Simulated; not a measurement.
**Molecular dynamics of C2H7LiSi**

The input (input.yaml):

```yaml
crystal:
  periodic: [false, false, false]
  atoms:
    - { symbol: Li, position_ang: [-0.366031, 2.229851, -2.315145] }
    - { symbol: C, position_ang: [0.158034, 1.227776, -0.613142] }
    - { symbol: C, position_ang: [-0.37967, -0.240051, -0.521068] }
    - { symbol: Si, position_ang: [0.146801, -1.101343, 1.080421] }
    - { symbol: H, position_ang: [1.253877, 1.19353, -0.504382] }
    - { symbol: H, position_ang: [-0.189084, 1.771311, 0.28014] }
    - { symbol: H, position_ang: [-1.477169, -0.252705, -0.580626] }
    - { symbol: H, position_ang: [-0.021516, -0.835689, -1.372626] }
    - { symbol: H, position_ang: [1.588865, -1.157297, 1.173827] }
    - { symbol: H, position_ang: [-0.362161, -2.455791, 1.142495] }
    - { symbol: H, position_ang: [-0.351935, -0.379603, 2.230097] }
basis:
  gaussian: { orbitals: STO-3G }
hamiltonian:
  xc: r2scan
  dispersion: d4
md:
  timestep: 4.0
  n_steps: 40
  ensemble: nve
  temperature: 300.0
  initial_velocities: maxwell_boltzmann
  seed: 69225
```

Run as:

```bash
$ dft run input.yaml --threads 1 --pin off --max-ram 2048MiB --backend cpu --events-out ev --progress --plain --runs-dir out
```

It starts from a relaxed structure.

Output, in part (warnings, step lines):

```
WARN: mean field -10085.85887443 eV, -370.6484771946 hartree, gradient 4.4e-6 eV, S^2 0.000000; 0 other end points of the search recorded, 0 dependent functions left out; starts or descents were cut at the limit of passes or no minimum was shown, so a lower state may exist
WARN: mean field -10085.86036563 eV, -370.6485319954 hartree, gradient 5.0e-6 eV, S^2 0.000000; 0 other end points of the search recorded, 0 dependent functions left out; starts or descents were cut at the limit of passes or no minimum was shown, so a lower state may exist
WARN: mean field -10085.84356091 eV, -370.6479144333 hartree, gradient 2.9e-6 eV, S^2 0.000000; 0 other end points of the search recorded, 0 dependent functions left out; starts or descents were cut at the limit of passes or no minimum was shown, so a lower state may exist
md step     0: t =     0.00 fs  T =   300.0 K  F+E_penalty+E_count = -10147.15885576 eV  E_kin = 0.349002 eV  conserved = -10146.80985376 eV  (23 SCF iters)
md step    33: t =   132.00 fs  T = 36152616.6 K  F+E_penalty+E_count = -10085.86626593 eV  E_kin = 42057.784628 eV  conserved = 31971.91836213 eV  (1312 SCF iters)
md step    34: t =   136.00 fs  T = 36152599.5 K  F+E_penalty+E_count = -10085.84967096 eV  E_kin = 42057.764713 eV  conserved = 31971.91504246 eV  (431 SCF iters)
[... lines left out ...]
Error: SIGTERM received: run cancelled behind 1911 evaluations of the mean field
```

The steps, from the saved trajectory:

| time (fs) | T (K) | potential energy less start (eV) | conserved less start (meV/atom) |
| --- | --- | --- | --- |
| 0.0 | 300 | 0.000 | 0.00 |
| 4.0 | 341 | 0.600 | 58.80 |
| 8.0 | 12647 | 6.657 | 1910.95 |
| 12.0 | 87365 | 19.194 | 10952.78 |
| 16.0 | 185880 | 21.021 | 21537.65 |
| 20.0 | 183191 | 24.202 | 21542.42 |
| 24.0 | 180935 | 28.753 | 21717.46 |
| 28.0 | 179164 | 30.837 | 21719.68 |
| 32.0 | 177623 | 31.586 | 21624.84 |
| 36.0 | 176705 | 33.773 | 21726.52 |
| 40.0 | 178051 | 35.908 | 22063.02 |
| 44.0 | 188267 | 36.120 | 23162.65 |
| 48.0 | 223072 | 47.883 | 27912.91 |
| 52.0 | 353384 | 44.422 | 41379.88 |
| 56.0 | 353186 | 44.664 | 41380.88 |
| 60.0 | 353658 | 44.075 | 41377.30 |
| 64.0 | 354890 | 42.706 | 41383.22 |
| 68.0 | 356453 | 40.708 | 41366.81 |
| 72.0 | 357555 | 39.373 | 41361.99 |
| 76.0 | 357580 | 39.548 | 41380.55 |
| 80.0 | 356970 | 40.521 | 41404.57 |
| 84.0 | 355662 | 42.099 | 41409.61 |
| 88.0 | 356763 | 45.865 | 41868.39 |
| 92.0 | 356092 | 46.827 | 41884.92 |
| 96.0 | 353987 | 49.424 | 41898.43 |
| 100.0 | 352229 | 51.441 | 41895.79 |
| 104.0 | 350881 | 53.022 | 41897.01 |
| 108.0 | 350057 | 54.043 | 41902.64 |
| 112.0 | 351095 | 53.300 | 41944.88 |
| 116.0 | 356518 | 48.120 | 42047.55 |
| 120.0 | 363254 | 46.938 | 42652.35 |
| 124.0 | 9252011 | 189.448 | 995666.72 |
| 128.0 | 36152687 | 61.291 | 3828982.59 |
| 132.0 | 36152617 | 61.293 | 3828975.29 |
| 136.0 | 36152599 | 61.309 | 3828974.99 |

The calculation hadn't finished when its time ran out. The conserved energy changed by up to 3.8e+06 meV per atom, so the integration failed: the time step of 4 fs is too long for the fastest motions that this run met, and the later frames carry no physical meaning.

Parted: C2–C3 1.57 → 4.56 Å, C2–H5 1.10 → 139.11 Å, C2–H6 1.10 → 41.40 Å, C3–Si4 1.89 → 13.26 Å, C3–H7 1.10 → 206.98 Å, C3–H8 1.10 → 330.65 Å. It ends as C + CLi + H + H + H + H + H + H + H + Si. Pairs count as bonded within 1.25 times the sum of covalent radii (0.12 Å more for H–H).

Last frame:

```xyz
11
Properties=species:S:1:pos:R:3
Li -0.858 -1.319 0.854
C -0.396 -1.623 -1.377
C 3.490 0.249 0.089
Si -2.454 6.160 -10.190
H 135.147 7.188 28.652
H 29.897 -10.730 25.330
H -190.428 -29.119 -66.061
H 85.409 4.218 320.402
H -12.652 -166.733 -15.368
H -0.201 -2.802 7.086
H -10.412 46.115 -3.665
```

Time of the run: 19 min on 1 thread of Arm Neoverse V1 (shared host), peak memory 0.12 GiB.
